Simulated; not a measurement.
Reactions of `S[SiH]1OC1Br`.

Calculated with an electronic-structure code (gas phase, PBE0-D4/def2-TZVP geometries, no zero-point term in ΔE). CCSD(T)/CBS adds triple-zeta CCSD(T) − MP2 to the extrapolated MP2 energy (def2 sets, frozen cores). This one scheme is used for every species, atoms too. For atomizations the MP2-based limit and the directly extrapolated one differ by several kJ/mol either way, and by 10 to 25 for some Ge, Se and Sn compounds, so smaller differences from it don't rank the levels. No spin–orbit coupling; open shells (•) take unrestricted orbitals. Spin–orbit coupling would lower the free atoms: a little for C, O, S, Si; clearly for Br. For Br, Ga outer-core shells are correlated without core-valence functions, so the limit isn't a true one: a few kJ/mol of doubt a bond, and 10 to 20 or more in all where bonds break to atoms. Scalar relativity is left out up to krypton. One conformer a species, not always the lowest.

Question: Order these by ΔE at CCSD(T)/CBS, lowest first. (Best estimate.)
A. `S[Si@@H]1O[C@H]1Br` + `[SiH3][GaH2]` → `[SiH3][Si@H]1O[C@@H]1Br` + `[SH][GaH2]`
B. `S[Si@@H]1O[C@H]1Br` + HCl → `S[Si@H]1O[C@@H]1Cl` + HBr
C. `S[Si@@H]1O[C@H]1Br` + H₂ → `BrC1O[SiH2]1` + H₂S
D. `S[Si@@H]1O[C@H]1Br` + SiH₄ → `[SiH3][Si@H]1O[C@@H]1Br` + H₂S
E. `S[Si@@H]1O[C@H]1Br` + H₂ → `S[SiH]1CO1` + HBr
F. `S[Si@@H]1O[C@H]1Br` → Br• + C• + 3 H• + O• + S• + Si•
G. `S[Si@@H]1O[C@H]1Br` + `CC(C)[SiH3]` → `BrC1O[SiH2]1` + `CC(C)([SiH3])S`

Answer: E (-15.4 kcal/mol), A (-6.4 kcal/mol), B (+1.8 kcal/mol), C (+11.7 kcal/mol), D (+15.3 kcal/mol), G (+26.3 kcal/mol), F (+642.5 kcal/mol).

Largest T1 diagnostic: 0.014, for `S[Si@H]1O[C@@H]1Cl`.

Wall-clock times of runs on species here (2 to 15 atoms): PBE0-D4/def2-TZVP relaxation (14 runs), 0.15 to 60 s each on 2 to 4 threads, plus one NVIDIA H100 GPU for one of the runs; PBE0-D4/def2-TZVP vibrational analysis (13 runs), 0.15 s to 5.3 min each on 2 to 4 threads. They ran on various AMD EPYC, Arm Neoverse and Intel Xeon processors (where recorded). Some hosts and some GPUs were shared with other jobs. The program was a development build.
